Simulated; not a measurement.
The gradient vanishes at this geometry of C2H5N (drawn as C=CN).

```xyz
8

C      1.1986     0.2398    -0.0471
C      0.0304    -0.3675     0.2345
N     -1.2288     0.0435    -0.1345
H      1.2496     1.1633    -0.6270
H      2.1333    -0.1882     0.3058
H      0.0274    -1.2925     0.8182
H     -1.3638     0.8851    -0.6779
H     -2.0466    -0.4834     0.1280
```
Charge 0, spin multiplicity 1.

Task: A frequency calculation with PBE/def2-TZVP, restricted as run follows. What does it show?

Result: First-order saddle, 405i cm⁻¹. Modes (cm⁻¹): 405i, 410, 444, 670, 739, 925, 950, 1035, 1248, 1295, 1403, 1590 (the lowest ones). The lowest imaginary mode moves mainly H8, H7. Stepping along it and relaxing lowers the energy by 3.13 kJ/mol: the bonds are kept (that point against this one: another conformation, C–C–N–H torsions 18/152° against 0/180°), and the point group is then C1 (minimum).
